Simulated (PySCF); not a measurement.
Isomers of C6H12O3Si, one GFN2-xTB conformer each. Single-point energies are computed at PBE0/pcSseg-1 (PySCF, gas phase, no added dispersion term), electronic only.

```
                   SMILES  GFN2-xTB relative energy (kJ/mol)
COCC[C@@H]1OCC(=O)[SiH2]1                               92.2
 CCOC[C@H]1OCC(=O)[SiH2]1                               80.8
 C[Si](C)(C)O[C@H]1OCC1=O                                0.0
```

Conformers: `[CH3:1][O:2][CH2:3][CH2:4][C@@H:5]1[O:6][CH2:7][C:8](=[O:9])[SiH2:10]1` with C1–O2–C3–C4 179°, O2–C3–C4–C5 55°, C3–C4–C5–O6 173°, C4–C5–O6–C7 -173°, C5–O6–C7–C8 45°, O6–C7–C8–O9 165°, C7–C8–Si10–C5 -8°; `[CH3:1][CH2:2][O:3][CH2:4][C@H:5]1[O:6][CH2:7][C:8](=[O:9])[SiH2:10]1` with C1–C2–O3–C4 -179°, C2–O3–C4–C5 170°, O3–C4–C5–O6 -148°, C4–C5–O6–C7 164°, C5–O6–C7–C8 -42°, O6–C7–C8–O9 -166°, C7–C8–Si10–C5 8°; `[CH3:1][Si:2]([CH3:3])([CH3:4])[O:5][C@H:6]1[O:7][CH2:8][C:9]1=[O:10]` with Si2–O5–C6–O7 -69°.

Q: What does PBE0/pcSseg-1 give for the same structures?

A: 
```json
{"SMILES": "C[Si](C)(C)O[C@H]1OCC1=O", "PBE0/pcSseg-1 E (Eh)": "-750.34960", "PBE0/pcSseg-1 (kJ/mol)": "0.0", "GFN2-xTB (kJ/mol)": "0.0", "point group": "C1"}
{"SMILES": "CCOC[C@H]1OCC(=O)[SiH2]1", "PBE0/pcSseg-1 E (Eh)": "-750.27001", "PBE0/pcSseg-1 (kJ/mol)": "209.0", "GFN2-xTB (kJ/mol)": "80.8", "point group": "C1"}
{"SMILES": "COCC[C@@H]1OCC(=O)[SiH2]1", "PBE0/pcSseg-1 E (Eh)": "-750.26772", "PBE0/pcSseg-1 (kJ/mol)": "215.0", "GFN2-xTB (kJ/mol)": "92.2", "point group": "C1"}
```

Both levels put the same isomer lowest; measured from each level's own lowest isomer, the values differ by up to 128.2 kJ/mol (CCOC[C@H]1OCC(=O)[SiH2]1: 80.8 against 209.0). As drawn, the lowest has a four-membered ring and an Si–O bond, which the highest lacks. Neighbours about 10 kJ/mol apart or less (CCOC[C@H]1OCC(=O)[SiH2]1 and COCC[C@@H]1OCC(=O)[SiH2]1) can change places with a better method, another conformer or zero-point energy.

Q: Which frontier levels, dipoles and rotational constants go with these structures?

A: 
```json
{"SMILES": "C[Si](C)(C)O[C@H]1OCC1=O", "HOMO (eV, PBE0/pcSseg-1)": "-7.45", "LUMO (eV)": "-1.45", "dipole (D)": "1.07", "A, B, C (MHz)": "1762, 852.0, 757.0"}
{"SMILES": "CCOC[C@H]1OCC(=O)[SiH2]1", "HOMO (eV, PBE0/pcSseg-1)": "-6.22", "LUMO (eV)": "-1.14", "dipole (D)": "3.78", "A, B, C (MHz)": "2563, 589.4, 498.1"}
{"SMILES": "COCC[C@@H]1OCC(=O)[SiH2]1", "HOMO (eV, PBE0/pcSseg-1)": "-6.42", "LUMO (eV)": "-1.29", "dipole (D)": "3.48", "A, B, C (MHz)": "2405, 583.9, 517.8"}
```

Run times: 3 timed runs behind this (PBE0/pcSseg-1 NMR shielding; inputs of 22 atoms) took 51 s to 1.8 min of wall time each, on one thread of Arm Neoverse N1 (where recorded). Some hosts were shared with other jobs, which can slow a run.
